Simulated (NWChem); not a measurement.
System: C3H4O3; SMILES CC1OC(=O)O1

```xyz
10

C     -0.4964     2.0071     0.0000
C      0.4532     0.8540     0.0000
O      0.2034    -0.1247     1.0098
C     -0.0111    -1.0102     0.0000
O     -0.2840    -2.1549     0.0000
O      0.2034    -0.1247    -1.0098
H     -0.3287     2.6271    -0.8923
H     -1.5341     1.6459     0.0000
H     -0.3287     2.6271     0.8923
H      1.5142     1.1535     0.0000
```
Atoms are numbered in this order, from 1.

All runs: NWChem. Pople sets run with spherical d functions. Structure relaxed at the PBE0/def2-SVP level. Level: M06-2X/6-31G* with SMD (1 M gas to 1 M solution), gas-phase geometry.

```json
[
 {"solvent": "water", "dielectric constant": "78.4", "solvation free energy (kcal/mol)": "-5.1", "cavity-dispersion-structure term (kcal/mol)": "4.4", "dipole in solution (D)": "5.53"},
 {"solvent": "tetrahydrofuran", "dielectric constant": "7.43", "solvation free energy (kcal/mol)": "-7.0", "cavity-dispersion-structure term (kcal/mol)": "-2.0", "dipole in solution (D)": "5.05"},
 {"solvent": "2-propanol", "dielectric constant": "19.3", "solvation free energy (kcal/mol)": "-5.8", "cavity-dispersion-structure term (kcal/mol)": "2.5", "dipole in solution (D)": "5.37"},
 {"solvent": "ethylene glycol", "dielectric constant": "40.2", "solvation free energy (kcal/mol)": "-1.8", "cavity-dispersion-structure term (kcal/mol)": "7.6", "dipole in solution (D)": "5.51"},
 {"solvent": "ethanol", "dielectric constant": "24.9", "solvation free energy (kcal/mol)": "-5.4", "cavity-dispersion-structure term (kcal/mol)": "3.4", "dipole in solution (D)": "5.43"},
 {"solvent": "cyclohexanone", "dielectric constant": "15.6", "solvation free energy (kcal/mol)": "-7.3", "cavity-dispersion-structure term (kcal/mol)": "-1.7", "dipole in solution (D)": "5.13"}
]
```
